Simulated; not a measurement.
Results of a calculation; reference values are marked as such.
Question: Successive ionisation energies (eV) of one element, from differences of total energies of ions in their ground configurations, starting at charge 44: 2287.8, 2354.2, 2421.1, 2488.6, 2556.5, 2900.4, 2968.3, 3036.4, 3104.7, 3173.1, 3241.7, 3594.7, 3666.3, 6032.9, 6189.1, 6346.8, 6505.9, 6666.4, 6828.3, 6991.6, 7156.3, 7322.2. Level of theory: scalar-relativistic Kohn-Sham, PBE, spin-unpolarised, spherical densities, point nucleus (a radial shooting solver on a logarithmic mesh with Libxc functionals). Which element is it?

Answer: Astatine (Z = 85). The first species listed is At44+ in [Kr] 4d5, the last At65+ in [Ar] 3d2.

Time and hardware: 23 timed runs behind this took 0.08 to 0.13 s of wall time each (median 0.1 s), on one thread (processor not recorded).
